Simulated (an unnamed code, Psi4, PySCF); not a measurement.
Molecule: bis(ethenyl)borinic acid, C₄H₇BO, net charge 0, singlet state. SMILES: C(B(C=C)O)=C
Geometry: optimised at B3LYP-D3(BJ)/def2-TZVP (unnamed code).

Quantity: vertical triplet-singlet gap, E(triplet) - E(singlet), in eV. Set-up: six Cartesian d functions in 6-31G* and its kin unless marked 5d; each state is the SCF solution reached for its charge and spin; spin-orbit terms left out; dispersion terms only where a functional's name holds one; 6-311+G** with 5d; frozen cores in correlated levels; open shells spin-unrestricted; non-relativistic. First-principles rows: single points at B3LYP-D3(BJ) geometries (unnamed code). A UHF reference is markedly spin-contaminated in at least one set, which strains HF and MP2. The Hartree-Fock reference of C=CB(O)C=C is unstable towards a lower, spin-broken solution. Levels can end on unlike triplets.

| level | program | vertical triplet-singlet gap, E(triplet) - E(singlet) (eV) |
|---|---|---|
| PBE/6-31G* | unnamed code | 3.75 |
| PBE/6-311+G** | unnamed code | 3.69 |
| B3LYP/6-31G* | unnamed code | 3.81 |
| B3LYP/6-311+G** | unnamed code | 3.75 |
| M06-2X/6-31G* (5d) | PySCF | 4.07 |
| wB97X-D/6-31G* | Psi4 | 5.43 |
| MP2/6-31G* | unnamed code | 4.29 |
| PBE/def2-TZVPD | unnamed code | 3.68 |
| B3LYP/def2-TZVPD | unnamed code | 3.75 |
| PBE0/def2-TZVPD | unnamed code | 3.62 |

No value to compare with is used here. The 7 habitual levels span 3.69 (PBE/6-311+G**) to 5.43 eV (wB97X-D/6-31G*); B3LYP/def2-TZVPD gives 3.75.

The levels are drawn from those run, B3LYP/6-31G* more often than the rest, none by its result; left out are runs that failed, that the program found above a lower state of the same kind, or whose <S^2> lies over 0.5 above the pure value.
